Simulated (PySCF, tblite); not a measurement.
Give a GFN2-xTB geometry of `[nH]1ncpc1C=C`.

Z-matrix in Å and degrees, rows numbered from 1:
```
C 
C   1  1.3299
C   2  1.4385  1  123.93
N   3  1.3552  2  120.16  1  -179.94
N   4  1.3177  3  117.54  2   180.00
C   5  1.3063  4  109.99  3    -0.00
P   3  1.7448  2  129.54  1     0.05
H   1  1.0776  2  120.90  3     0.01
H   1  1.0755  2  121.95  3   179.97
H   2  1.0846  1  120.33  3   179.98
H   4  1.0115  3  124.18  2     0.02
H   6  1.0753  5  118.42  4   180.00
```

Of the pairs four or more bonds apart, P7···H8 is among the closest relative to their van der Waals radii: 2.93 Å, 98 % of the sum of Bondi's values. The C–C distances run from 1.330 Å (C1=C2, drawn double) to 1.439 Å (C2–C3, drawn single), a spread of 0.109 Å. N4 (pyrrole-type nitrogen) is planar (angles 124.2°, 118.3° and 117.5°, sum 360.0°, 0.00 Å off the plane of its three neighbours). The 2 C–N bonds span 1.306 Å (N5–C6, aromatic) to 1.355 Å (C3–N4, aromatic), a spread of 0.049 Å.

Computed geometry: GFN2-xTB, gas phase.

Point group: Cs (tolerance 0.08 Å). Its GFN2-xTB frequencies are all real (lowest 95 cm⁻¹). One conformer, not necessarily the lowest (C1–C2–C3–N4 180°). 2 starts were optimised and ended at 0.00 and 0.58 kcal/mol (GFN2-xTB); the lowest of these is shown.

Timing: one of the runs behind this, the PBE0/pcSseg-1 NMR shielding run (12 atoms in its input), took 42 s of wall time on one thread (processor not recorded).
